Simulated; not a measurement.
The numbers below are computed, except where a source is named.
Numerical settings for the curium ion Cm32+, [Kr] 4d10 4f14 5s2 5p2. Code: a radial shooting solver on a logarithmic mesh with Libxc functionals. Model: Dirac Kohn-Sham, BLYP, spin-unpolarised, spherical densities, point nucleus; open shells are shared between the two j in proportion to 2j + 1. The defaults (mesh step 0.008 in ln r, mesh end at 40 bohr or more with all orbitals vanishing there, Anderson mixing 0.5 over 9 steps, residual threshold near 1e-9 with the energy settled to 1e-9 hartree or 1e-11 of itself, here a cap of 88 iterations) give E = -30904.513 hartree and 5p3/2 at -1031.7 eV in 14 iterations. Run on one thread of a shared host, so times are rough (Arm Neoverse N1): 0.2 s of CPU time, 0.2 s wall, 14 iterations on 2476 mesh points. Changes against that run (0 stands for a change within the tolerance of the run):

setting	iterations	converged	E (mhartree)	e(5p3/2) (meV)	CPU (s)
mesh step in ln r 0.003	14	yes	0	0	0.5
mesh step in ln r 0.005	14	yes	0	0	0.3
mesh step in ln r 0.2	4	no	diverged	-	0.01
mesh end (bohr) 8	14	yes	0	0	0.19
mesh end (bohr) 1	14	yes	+4.38e+03	+4.84e+04	0.32
residual threshold 1e-05	9	yes	0	+0.118	0.15
residual threshold 0.1	9	yes	0	+0.118	0.15
mixing 0.01	21	yes	0	0	0.27
linear mixing, mixing 0.05	88	no	+1.33	-3.47e+03	1
linear mixing, mixing 0.8	18	yes	0	0	0.22
mixing history 3	17	yes	0	0	0.22
iteration cap 8	8	no	0	+0.118	0.12

Settings that end as converged yet miss the energy by more than 1 mhartree: mesh end (bohr) 1 (+4.38 hartree). A mesh that ends early acts as a hard wall.
